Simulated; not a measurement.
The numbers below are computed, except where a source is named.
Charge is removed step by step from the 5d5/2 level of Pa11+, starting from [Xe] 4f14 5d(3/2: 4, 5/2: 6) 6s2. Code: a radial shooting solver on a logarithmic mesh with Libxc functionals. Model: Dirac Kohn-Sham, PBE, spin-unpolarised, spherical densities, finite nucleus; Fermi nuclear charge, rms radius 5.6995 fm.

removed (e)  E - E(0) (eV)  eigenvalue (eV)  E minus straight line (eV)
0                    0.000          -241.19                       0.000
0.1                 24.239          -243.58                      -1.086
0.2                 48.717          -245.99                      -1.932
0.3                 73.436          -248.39                      -2.537
0.4                 98.396          -250.81                      -2.902
0.5                 123.60          -253.22                      -3.025
0.6                 149.04          -255.65                      -2.906
0.7                 174.73          -258.07                      -2.545
0.8                 200.66          -260.51                      -1.940
0.9                 226.83          -262.94                      -1.092
1                   253.24          -265.39                       0.000

Removing the whole electron costs 253.24 eV by Delta-SCF, against 241.19 eV from minus the eigenvalue at the starting occupation. Slater's transition state (half an electron removed) gives 253.22 eV. Integrating minus the eigenvalue over the occupation (Janak's theorem) gives 253.24 eV. The mean slope of the eigenvalue, de/dn, is 24.2 eV per electron.

Run times: 11 timed runs behind this needed 0.21 s of wall time each, on one thread (processor not recorded).
